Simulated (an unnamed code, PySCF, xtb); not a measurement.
Gas-phase reaction 5 R1 → P1, each structure at its B3LYP-D3(BJ)/def2-TZVP stationary point, reached from a drawn start (curvature not checked).
R1: H2O (SMILES O), charge 0, multiplicity 1.
P1, H10O5 (SMILES O.O.O.O.O) (charge 0, multiplicity 1):
```xyz
15

O      1.777     0.076    -0.350
H      1.131     0.746    -0.625
H      1.500    -0.696    -0.878
O     -0.882     0.982    -1.078
H     -1.374     1.728    -1.433
H     -1.232     0.813    -0.165
O      0.067    -1.502    -1.955
H     -0.453    -0.683    -1.849
H      0.141    -1.658    -2.901
H     -2.133    -0.328     1.600
O     -1.580     0.445     1.453
H     -0.701     0.226     1.850
H      1.351    -0.176     1.315
O      0.916    -0.231     2.201
H      1.473     0.259     2.813
```

| level | reaction energy (kJ/mol) | minus MP2/CBS(aug-cc-pVTZ, aug-cc-pVQZ) + ΔCCSD(T)/aug-cc-pVDZ |
|---|---|---|
| GFN1-xTB | -135.8 | 11.8 |
| GFN2-xTB | -140.4 | 7.2 |
| HF/aug-cc-pVDZ | -92.5 | 55.1 |
| HF/aug-cc-pVQZ | -85.5 | 62.1 |
| PBE/def2-TZVPPD | -150.8 | -3.2 |
| PBE-D3(BJ)/def2-TZVPPD | -164.7 | -17.1 |
| PBE-D4/def2-TZVPPD | -163.5 | -15.9 |
| BLYP-D3(BJ)/def2-TZVPPD | -149.3 | -1.7 |
| BLYP-D4/def2-TZVPPD | -149.4 | -1.8 |
| revPBE/def2-TZVPPD | -103.0 | 44.6 |
| r2SCAN/def2-TZVPPD | -156.5 | -8.9 |
| r2SCAN-D3(BJ)/def2-TZVPPD | -161.4 | -13.8 |
| r2SCAN-D4/def2-TZVPPD | -160.6 | -13.0 |
| B97M-V/def2-TZVPPD | -144.5 | 3.1 |
| B3LYP/def2-TZVPPD | -132.9 | 14.7 |
| B3LYP-D3(BJ)/def2-TZVPPD | -154.0 | -6.4 |
| B3LYP-D4/def2-TZVPPD | -152.1 | -4.5 |
| PBE0/def2-TZVPPD | -145.7 | 1.9 |
| PBE0-D4/def2-TZVPPD | -156.8 | -9.2 |
| BHLYP/def2-TZVPPD | -138.8 | 8.8 |
| BHLYP-D3(BJ)/def2-TZVPPD | -154.5 | -6.9 |
| BHLYP-D4/def2-TZVPPD | -152.1 | -4.5 |
| M06-2X/def2-TZVPPD | -153.5 | -5.9 |
| CAM-B3LYP/def2-TZVPPD | -153.4 | -5.8 |
| CAM-B3LYP-D3(BJ)/def2-TZVPPD | -164.0 | -16.4 |
| CAM-B3LYP-D4/def2-TZVPPD | -164.5 | -17.0 |
| wB97X-V/def2-TZVPPD | -147.7 | -0.1 |
| wB97M-V/def2-TZVPPD | -147.9 | -0.3 |
| B2PLYP/def2-TZVPPD | -139.8 | 7.8 |
| B2PLYP-D3(BJ)/def2-TZVPPD | -149.4 | -1.8 |
| B2PLYP-D4/def2-TZVPPD | -148.9 | -1.3 |
| MP2/aug-cc-pVDZ | -153.3 | -5.7 |
| MP2/aug-cc-pVTZ | -151.7 | -4.2 |
| MP2/aug-cc-pVQZ | -149.2 | -1.6 |
| MP2/CBS(aug-cc-pVTZ, aug-cc-pVQZ) | -148.3 | -0.7 |
| SCS-MP2/aug-cc-pVDZ | -138.6 | 9.0 |
| SCS-MP2/aug-cc-pVQZ | -133.3 | 14.3 |
| CCSD/aug-cc-pVDZ | -142.1 | 5.5 |
| CCSD(T)/aug-cc-pVDZ | -152.6 | -5.0 |
| MP2/CBS(aug-cc-pVTZ, aug-cc-pVQZ) + ΔCCSD(T)/aug-cc-pVDZ | -147.6 | 0.0 |

 The comparison column counts from a level with limits of its own.

P less R. No zero-point or thermal terms. One arrangement of each flexible species, with no search for the lowest. No counterpoise correction.

Correlated levels freeze the cores. CBS: X⁻³ extrapolation of the correlation energy, Hartree–Fock from the larger set.

Run with the unnamed code (Gaussian orbitals); PySCF for M06-2X and the D3/D4 terms; xtb for the GFN methods. All values are computed, each at the level named.

The unnamed code is a quantum-chemistry and plane-wave program.
